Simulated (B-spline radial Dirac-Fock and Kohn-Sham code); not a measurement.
# Characteristic X-ray lines: Lr¹⁹⁺

System: the Lr¹⁹⁺ ion, configuration [Xe] 4f14 5d10 5f4 6s2.

Input of the calculation (task.json; shells as n, l, electrons):

```json
{"items": [{
  "Z": 103,
  "q": 19,
  "cfg": [[1, 0, 2], [2, 0, 2], [2, 1, 6], [3, 0, 2], [3, 1, 6], [3, 2, 10], [4, 0, 2], [4, 1, 6], [4, 2, 10], [4, 3, 14], [5, 0, 2], [5, 1, 6], [5, 2, 10], [5, 3, 4], [6, 0, 2]],
  "A": 266,
  "rrms": 5.9465,
  "do": ["binding"]
}]}
```

Launch: `python xray_run.py task.json out`

These are calculated numbers from a radial finite-basis atomic code; the model is relaxed Dirac-Fock hole states (ΔSCF) with Breit and QED corrections and a finite nucleus. A line energy is the difference of two single-hole energies; the list is a selection of electric-dipole transitions between resolved j subshells. Correlation and solid-state effects are left out.

```tsv
line	energy (eV)	wavelength (Å)
K-N3	151437.9	0.081871
K-N2	150989.3	0.082115
K-M3	147085.1	0.084294
K-M2	145473.5	0.085228
K-L3	130598.2	0.094936
K-L2	123854.0	0.10011
L1-O3	29812.8	0.41588
L2-O4	28964.3	0.42806
L1-N3	28574.0	0.43391
L1-N2	28125.4	0.44083
L2-N4	27914.5	0.44416
L2-N1	26922.6	0.46052
```
